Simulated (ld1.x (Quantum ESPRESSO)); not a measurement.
**What the settings do to the TM potential of Po (Z = 84)**

Base potential:

Po (Z = 84), norm-conserving Troullier–Martins (Kleinman–Bylander form), made with ld1.x (Quantum ESPRESSO) 7.5 (PBE, scalar-relativistic). Core [Xe] 4f14, reference 5d10 6s2 6p3 (charge +1). Waves: 6s (bound): rc 1.70 bohr; 6p (bound): rc 2.40 bohr; 5d (bound): rc 1.10 bohr; 5f channel at 0.2 Ry: rc 2.55 bohr. Local part: all-electron potential smoothed inside 2.00 bohr (lloc = -2). Core correction: none.

All-electron outer shells of the reference configuration (PBE, scalar-relativistic, ld1.x):

```json
{"shell": "5p", "level (eV)": "-114.76", "outermost node (bohr)": "0.47", "outermost maximum (bohr)": "0.83"}
{"shell": "5d", "level (eV)": "-41.77", "outermost node (bohr)": "0.50", "outermost maximum (bohr)": "0.99"}
{"shell": "6s", "level (eV)": "-24.98", "outermost node (bohr)": "0.96", "outermost maximum (bohr)": "1.77"}
{"shell": "6p", "level (eV)": "-12.97", "outermost node (bohr)": "1.10", "outermost maximum (bohr)": "2.24"}
```

Cutoffs, loose and tight: the cutoffs (Ry, on a coarse ladder) from which the occupation-weighted sum of valence levels, in a spherical-Bessel basis at the reference potential, stays within 10 and 1 mRy of its value at 400 Ry. They do not see the model core or the augmentation charge, which bear on the density cutoff. Test errors are all-electron minus pseudo excitation energies from the reference, over the configurations 5d10 6s2 6p4; 5d10 6s2 6p2; 5d10 6s2 6p1; 5d10 6s2 6p4.3; 5d10 6s2 6p0; 5d9 6s2 6p5; 5d10 6s2 6p3.5. A dash means not determined; rows that change the core or the reference have their own tests.

A true bound ghost makes a file unfit for plane-wave use even where its test errors are small: the radial tests pick states by their node count and pass the ghost by.

```csv
change,outcome,"cutoff, loose","cutoff, tight",bound ghosts,largest test error (meV)
base,generated,100 Ry,140 Ry,none,-227
wave 6s (bound): rc 1.70 bohr becomes 6s (bound): rc 1.14 bohr,generated,over 300 Ry,over 300 Ry,s,-191
wave 6s (bound): rc 1.70 bohr becomes 6s (bound): rc 1.26 bohr,generated,160 Ry,over 300 Ry,s,-150
wave 6s (bound): rc 1.70 bohr becomes 6s (bound): rc 1.52 bohr,generated,100 Ry,160 Ry,none,-205
wave 6s (bound): rc 1.70 bohr becomes 6s (bound): rc 1.64 bohr,generated,100 Ry,140 Ry,none,-223
wave 6s (bound): rc 1.70 bohr becomes 6s (bound): rc 1.80 bohr,generated,100 Ry,140 Ry,none,-233
wave 6s (bound): rc 1.70 bohr becomes 6s (bound): rc 2.04 bohr,generated,100 Ry,120 Ry,none,-229
wave 6s (bound): rc 1.70 bohr becomes 6s (bound): rc 2.20 bohr,generated,100 Ry,140 Ry,none,-219
wave 6s (bound): rc 1.70 bohr becomes 6s (bound): rc 2.34 bohr,generated,100 Ry,120 Ry,none,-209
wave 6s (bound): rc 1.70 bohr becomes 6s (bound): rc 2.56 bohr,generated,100 Ry,120 Ry,none,-181
```

Reading the sweep of the s radius (base included, trends over the rows without a ghost): The loose cutoff stays near 100 Ry. The median size of the test errors (rows with all tests solved) rises from 3.9 meV at 1.52 to 7.6 meV at 2.56 bohr. More of the atom is replaced by a form fitted at one configuration, so other configurations suffer as the radius grows. Bound ghosts are found at 1.14, 1.26 bohr.

Run times: 10 timed runs behind this needed 1.4 to 1.6 s of wall time each (median 1.5 s), on one thread (processor not recorded).
